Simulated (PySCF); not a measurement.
## Simulated characterisation data

Computed data (PySCF): GIAO PBE0/pcSseg-1 shieldings, geometry from GFN2-xTB. No solvent model, a single conformation, non-relativistic, averaged over atoms made equivalent by symmetry, fast rotation or ring inversion.

Chemical shifts δ = σref − σ; 1H (σref 31.72) and 13C (σref 186.93) against TMS, all at this level. Splittings of carbon signals by F and P are missing where no couplings were computed. Where no couplings were computed, multiplicities follow the n + 1 count of equivalent neighbours, and m marks all less simple cases (inequivalent or close neighbours, rings, F or P nearby). Shifts are as computed. Against solution values, carbons near 30 ppm lie about +3 ppm off and those near 130 ppm about +5 ppm. Of 1211 compounds with measured shifts, 218 miss one by over three times the rms of a fit or turn the order of signals round; such compounds aren't used in these exercises. OH and NH positions are gas-phase values without hydrogen bonding to other molecules.

**1.** SMILES C(/C=C/C=C(/C#C)F)=C, C8H7F. 1H NMR (500 MHz, computed): δ 6.90 (m, 1H), 6.73 (m, 1H), 6.43 (m, 1H), 6.16 (m, 1H), 5.67 (m, 1H), 5.61 (m, 1H), 3.17 (s, 1H). 13C{1H} NMR (computed): δ 151.0, 145.7, 142.5, 132.7, 128.8, 128.2, 94.3, 82.0.

**2.** `InChI=1S/C2H11NO3Si3/c1-3-9-5-7-4-8(2)6-9/h3,8-9H,7H2,1-2H3/t8-,9-/m1/s1`. 1H NMR (500 MHz, computed): δ 5.31 (m, 1H), 5.13 (m, 1H), 5.12 (m, 1H), 5.00 (s, 1H), 2.82 (s, 3H), 0.78 (br s, 1H), 0.27 (d, 3H). 13C{1H} NMR (computed): δ 28.1 (CH3), 2.7 (CH3).

**3.** SMILES COC1=C(C)[Si@@H](F)[SiH2]1, C4H9FOSi2. 1H NMR (500 MHz, computed): δ 5.89 (m, 1H), 5.07 (m, 1H), 4.95 (m, 1H), 3.99 (s, 3H), 1.99 (s, 3H). 13C{1H} NMR (computed): δ 184.9 (C), 153.9 (C), 60.3 (CH3), 16.1 (CH3).

Run times: 3 timed runs behind this (PBE0/pcSseg-1 NMR shielding; inputs of 16 to 20 atoms) took 25 to 92 s of wall time each, on one thread of Arm Neoverse N1 or Arm Neoverse V2. The hosts were shared with other jobs, which can slow a run.
